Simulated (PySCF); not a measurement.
From one molecule to another.

First species: C₇H₁₆P₂.
Cartesian coordinates in Å at the GFN2-xTB level; atoms count from 1:
```xyz
25
C7H16P2 angstrom
C     -1.1483   -3.0019    0.8706
C     -1.5965   -2.1123    0.0027
C     -1.6281   -0.6455    0.2464
P     -0.4187    0.2294   -0.8906
C     -0.5789    1.9429   -0.1677
C     -1.8127    2.6690   -0.6874
C      1.1332   -0.2859    0.0123
C      2.3859    0.2065   -0.6959
P      3.9710   -0.2993    0.1347
H     -1.1319   -4.0558    0.6521
H     -0.7879   -2.7120    1.8447
H     -1.9508   -2.4292   -0.9697
H     -1.3871   -0.4116    1.2873
H     -2.6192   -0.2495    0.0078
H     -0.5980    1.8822    0.9251
H      0.3172    2.4962   -0.4626
H     -1.7868    2.7303   -1.7735
H     -2.7232    2.1480   -0.3980
H     -1.8573    3.6803   -0.2859
H      1.1292   -1.3800    0.0445
H      1.0981    0.0864    1.0419
H      2.4183   -0.1760   -1.7205
H      2.3958    1.2988   -0.7619
H      3.5628    0.0441    1.4246
H      3.6030   -1.6308    0.3283
```

Second species: C₇H₁₆P₂.
SMILES: `C=CCP(C)CP(C)C`

Levels: PBE0/pcSseg-1 for HOMO energy, LUMO energy and HOMO–LUMO gap. Geometries: GFN2-xTB. Each species is one conformer at its optimised geometry, gas phase, non-relativistic unless stated; the electronic structure was computed with PySCF and density fitting.

Dipoles, sizes and rotational constants follow the conformer. The torsions of the flexible species, by atom-mapped SMILES:
- `[CH2:1]=[CH:2][CH2:3][P:4]([CH3:5])[CH2:6][P:7]([CH3:8])[CH3:9]`: C1–C2–C3–P4 111°, C2–C3–P4–C5 -173°, C3–P4–C6–P7 -175°, P4–C6–P7–C8 -174°

The conformers of `C=CCP(CC)CCP` aren't listed.

Values for the first species:

| Quantity | Value |
| --- | --- |
| HOMO energy | -6.67 eV |
| LUMO energy | 0.16 eV |
| HOMO–LUMO gap | 6.83 eV |

**Question.** Estimate the same properties for the second species, and the change in each.

**Answer.** 
```json
{"property": "HOMO energy", "first": "-6.67 eV", "second": "-6.52 eV", "second less first": "+0.15 eV"}
{"property": "LUMO energy", "first": "0.16 eV", "second": "0.22 eV", "second less first": "+0.06 eV"}
{"property": "HOMO–LUMO gap", "first": "6.83 eV", "second": "6.74 eV", "second less first": "-0.09 eV"}
```

Cost: of two timed runs behind this (PBE0/pcSseg-1 NMR shielding; inputs of 25 atoms), the shorter took 71 s of wall time and the longer 73 s, on one thread of Intel Xeon Platinum 8488C (where recorded). Some hosts were shared, so the times are rough.
